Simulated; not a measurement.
Gas-phase electronic energies from the program, PBE0-D4/def2-TZVP geometries. CCSD(T)/CBS adds triple-zeta CCSD(T) − MP2 to the extrapolated MP2 energy (def2 sets, frozen cores). DFT in def2-TZVPP. B3LYP here is the variant with VWN-RPA as its local correlation; programs differ in this. Elements past krypton have def2 core potentials. For Ga, I outer-core shells are correlated without core-valence functions, which leaves a few kJ/mol of doubt a bond. Scalar relativity is left out up to krypton. Each species was taken in one conformer, which may not be the lowest.

Reaction (ligand exchange at a Ga–O bond): `[Cl][Ga-]1([Cl])[O]C=CC=[O+]1` + HI → `[Cl][Ga]([Cl])[I]` + `O=C/C=C\O`

Problem. Is it downhill or uphill in electronic energy at CCSD(T)/CBS, and by how much? (Estimate.)

Solution. The calculation gave: Uphill: ΔE = +8.9 kcal/mol.

Problem. What do these levels give: revPBE-D4, r2SCAN-D4, B97M-V, PBE0-D4, r2SCAN, PBE0, B3LYP, r2SCAN0, BHLYP, CCSD/def2-SVP, SCS-MP2/def2-QZVPP, MP2/CBS(def2)? (An estimate is asked.)

Solution. The program gave: revPBE-D4 5.8, r2SCAN-D4 8.9, B97M-V 10.9, PBE0-D4 6.9, r2SCAN 8.3, PBE0 5.3, B3LYP 6.2, r2SCAN0 9.0, BHLYP 9.9, CCSD/def2-SVP 12.6, SCS-MP2/def2-QZVPP 9.2, MP2/CBS(def2) 6.5 kcal/mol.

Largest T1 diagnostic among the species: 0.018.

The D4 term adds +2.7 kcal/mol with B3LYP and +1.6 kcal/mol with PBE0; it sums over pairs of atoms, weighted by their polarisabilities, and B3LYP, whose exchange is more repulsive, gets the larger term. In def2-TZVPP, CCSD(T) changes the Hartree–Fock value by −2.4 kcal/mol (the triples alone add −0.5 kcal/mol) and MP2 changes it by −4.8 kcal/mol. From r2SCAN to r2SCAN0 (25 % exact exchange), in def2-TZVPP and without D4, ΔE moves by +0.8 kcal/mol.

Wall times of runs on species here (2 to 11 atoms): revPBE-D4/def2-TZVPP single point (4 runs), 0.3 to 2.2 s each on 2 to 4 threads, plus one NVIDIA H100 GPU for one of the runs; PBE0-D4/def2-TZVP vibrational analysis (4 runs), 3.6 s to 3 min each on 2 to 4 threads, plus one NVIDIA H100 GPU for one of the runs. The processor was Intel Xeon 6975P-C (where recorded). Some hosts and some GPUs were shared, and the program was a development build.
